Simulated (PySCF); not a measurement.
**Related systems: non-ionic photoacid generator**

All values: TDA CAM-B3LYP/def2-SVP, gas phase, PySCF SCF with an in-house response code, fitting set def2-universal-JFIT up to Ne and JKFIT beyond, grid level 1 (kernel 0), vertical, one conformer each, geometries GFN2-xTB; core orbitals frozen in the response, virtual orbitals above 1.5 Eh left out. The lowest 6 singlets were sought, and the brightest is taken among them. The runs took 4 to 70 CPU minutes each on shared server CPUs.

| system | formula | HOMO-LUMO gap / eV | S1 / eV | HOMO / eV | f(S1) | T1 (TDA) / eV |
| --- | --- | --- | --- | --- | --- | --- |
| CCCCS(=O)(=O)Oc1cccc(OS(=O)(=O)CCCC)c1OS(=O)(=O)CCCC | C18H30O9S3 | 8.80 | 5.38 | -8.42 | 0.008 | 4.01 |
| O=S(=O)(Oc1cccc(OS(=O)(=O)c2ccccc2)c1OS(=O)(=O)c1ccccc1)c1ccccc1 | C24H18O9S3 | 8.28 | 5.36 | -8.59 | 0.002 | 3.98 |
| O=S(=O)(Oc1cccc(OS(=O)(=O)C(F)(F)F)c1OS(=O)(=O)C(F)(F)F)C(F)(F)F | C9H3F9O9S3 | 8.79 | 5.42 | -9.43 | 0.012 | 4.04 |
| Cc1ccc(S(=O)(=O)Oc2cccc(OS(=O)(=O)c3ccc(C)cc3)c2OS(=O)(=O)c2ccc(C)cc2)cc1 | C27H24O9S3 | 8.23 | 5.36 | -8.42 | 0.001 | 3.98 |
| O=S(=O)(Oc1cccc(OS(=O)(=O)C2CCCCC2)c1OS(=O)(=O)C1CCCCC1)C1CCCCC1 | C24H36O9S3 | 8.81 | 5.35 | -8.46 | 0.001 | 3.97 |
| CS(=O)(=O)Oc1cccc(OS(C)(=O)=O)c1OS(C)(=O)=O | C9H12O9S3 | 8.83 | 5.40 | -8.49 | 0.008 | 4.02 |

Hardware for the timed run behind this: 4 threads of Arm Neoverse N1. The host was shared with other jobs.
